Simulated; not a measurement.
The numbers below are computed, except where a source is named.
Og, 118 electrons, occupied as [Rn] 5f14 6d10 7s2 7p4 7d2 (a chosen configuration; the ground configuration is not known).

Level of theory: scalar-relativistic Kohn-Sham, exchange-only LDA, spin-polarised, spherical densities, point nucleus; open shells are filled with parallel spins first (spin-orbit coupling, left out, can overturn this in heavy ions) (a radial shooting solver on a logarithmic mesh with Libxc functionals).

Energy parts (hartree):
| part | energy |
|---|---|
| total | -54451.5388 |
| kinetic | 79080.7794 |
| electron-nucleus | -151623.1097 |
| Hartree | 18811.9500 |
| exchange | -721.1584 |

Orbitals (lengths in bohr, moments of r in powers of bohr; r(max) is where P^2 peaks):
orbital,occ.,eigenvalue (hartree),r(max)
1s up,1,-8301.198,0.004355
1s down,1,-8301.197,0.004355
2s up,1,-1741.358,0.03022
2s down,1,-1741.357,0.03022
2p up,3,-1231.779,0.02962
2p down,3,-1231.778,0.02962
3s up,1,-472.7266,0.08902
3s down,1,-472.7259,0.08902
3p up,3,-338.2890,0.1007
3p down,3,-338.2883,0.1007
3d up,5,-269.7721,0.08396
3d down,5,-269.7715,0.08396
4s up,1,-139.3579,0.1983
4s down,1,-139.3570,0.1983
4p up,3,-96.16595,0.2293
4p down,3,-96.16498,0.2293
4d up,5,-70.19018,0.2326
4d down,5,-70.18917,0.2326
4f up,7,-47.16841,0.1949
4f down,7,-47.16745,0.1949
5s up,1,-38.80367,0.3928
5s down,1,-38.80198,0.3928
5p up,3,-24.23540,0.4620
5p down,3,-24.23364,0.4620
5d up,5,-14.56090,0.5066
5d down,5,-14.55877,0.5066
5f up,7,-5.87612,0.5460
5f down,7,-5.87337,0.5460
6s up,1,-8.53865,0.7603
6s down,1,-8.53428,0.7603
6p up,3,-4.31766,0.9351
6p down,3,-4.31201,0.9351
6d up,5,-1.53260,1.149
6d down,5,-1.51778,1.147
7s up,1,-1.26598,1.598
7s down,1,-1.22652,1.587
7p up,3,-0.44153,2.211
7p down,1,-0.36858,2.177
7d up,2,-0.03962,4.072

The highest occupied level is 7d up at -1.078 eV. The density falls to 0.001 e/bohr^3 at r = 5.45 bohr. Spin moment in Bohr magnetons: 4.

Time and hardware: the calculation behind this took 0.54 s of wall time on one thread (processor not recorded).
